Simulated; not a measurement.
Ligand exchange: C4H8Sn + C4H5N → C3H6Sn + C5H7N

Species: C4H8Sn `C#[C][SnH]([CH3])[CH3]`, singlet; C4H5N (pyrrole) `c1cc[nH]c1`, singlet; C3H6Sn `C#[C][SnH2][CH3]`, singlet; C5H7N `Cn1cccc1`, singlet. The partners trade CH3 for H: Sn–CH3 and N–H bonds give way to Sn–H and N–CH3.

Shapes, held fixed at every level: PBE0-D4/def2-TZVP. Programs: an electronic-structure code. Electronic energies: no zero-point or thermal term.

| level | kind | ΔE (kJ/mol) | less CCSD(T)/def2-TZVPP |
| --- | --- | --- | --- |
| HF/def2-TZVPP | Hartree–Fock | +39.4 | -7.4 |
| PBE-D4/def2-TZVPP | GGA | +44.1 | -2.7 |
| B3LYP-D4/def2-TZVPP | global hybrid | +42.6 | -4.2 |
| wB97M-V/def2-TZVPP | range-separated hybrid | +46.6 | -0.2 |
| B2PLYP/def2-TZVPP | double hybrid | +45.9 | -0.9 |
| CCSD/def2-TZVPP | coupled cluster or CI | +46.5 | -0.3 |
| CCSD(T)/def2-TZVPP | coupled cluster or CI | +46.8 | 0.0 |

The highest level, CCSD(T)/def2-TZVPP, gives ΔE = +46.8 kJ/mol; the levels span +39.4 to +46.8. The column of differences is taken from that level and isn't an error. No measured value is set beside it here. For atoms past krypton def2 sets carry core potentials with scalar relativity. Correlated rows may include outer-core shells of Sn, which these sets cover unevenly.

Time and hardware: 23 timed runs behind this (inputs of 10 to 13 atoms) needed 0.8 s to 4.8 min of wall time each (median 3.9 s), on 2 to 4 threads of various AMD EPYC and Arm Neoverse processors (where recorded), plus one NVIDIA H100 GPU for 5 of the runs. Some hosts and some GPUs were shared with other jobs. The program was a development build.
